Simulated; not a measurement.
Input (SVWN5/def2-TZVPD):

Input:
```yaml
crystal:
  periodic: [false, false, false]
  atoms:
    - {symbol: Sn, position_ang: [-0.00000000, -0.00000000, -0.29954676]}
    - {symbol: F, position_ang: [0.00000000, 0.00000000, 1.66414866]}
basis:
  gaussian:
    orbitals: def2-TZVPD
hamiltonian:
  xc: {name: SVWN5}
total_charge: -1
magnetization: {spin_polarized: true, initial_magnetization: 2}
```

End of the output:

```
WARN dft: RAYON_NUM_THREADS=1 ignored (pool sized by the plan → 1); use --threads N
Functional definition: SVWN5
integrals: 0.02 GiB planned
601 factors; their error is unknown
mean field: 0.24 GiB planned
mean field evaluation 1: about -8451.5565 eV, gradient 1.3e2 eV
mean field evaluation 2: about -8354.1398 eV, gradient 2.2e2 eV
mean field evaluation 4: about -8521.2996 eV, gradient 2.9e1 eV
mean field evaluation 8: about -8525.0049 eV, gradient 2.7e-1 eV
mean field evaluation 16: about -8525.0028 eV, gradient 1.4e-4 eV
mean field -8525.00277059 eV, -313.2880733647 hartree, gradient 2.7e-5 eV, S^2 2.001171; 0 other end points of the search recorded, 0 dependent functions left out
reference -8525.00279903 eV, -313.2880744101 hartree; 17, 15 occupied and 79, 81 virtual orbitals, 601 factors
Total energy: -8525.00279903 eV, -313.2880744101 hartree
```
